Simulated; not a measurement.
Species: Al I. Configuration: [Ne] 3s2 4f1 (not the ground configuration). Calculated with a radial shooting solver on a logarithmic mesh with Libxc functionals: non-relativistic Kohn-Sham, RPBE, spin-unpolarised, spherical densities, point nucleus.

Radial electron density D(r) = 4 pi r^2 rho(r):

r (bohr)  D(r) (e/bohr)
0.01508           2.717
0.02043           4.343
0.02747           6.542
0.03723           9.340
0.05045           12.22
0.06838           14.24
0.09193           14.35
0.1246            12.29
0.1689            9.478
0.2289            8.560
0.3077            10.42
0.417             12.59
0.5651            11.51
0.7659            7.171
1.03              3.085
1.396             1.286
1.891             1.066
2.563            0.8202
3.446            0.3385
4.671           0.06656
6.33           0.008995
8.579           0.01635
11.53           0.04907
15.63           0.08459
21.19           0.04651
28.71          0.007284
38.6          0.0002482

D(r) has 3 maxima, at r = 0.0809, 0.448, 16.4 bohr, and minima at 0.215, 6.86 bohr, inside which lie 2.19, 12.01 electrons.

The calculation behind this took 0.14 s (wall time) on one thread of Arm Neoverse N1. The host was shared, so the time is rough.
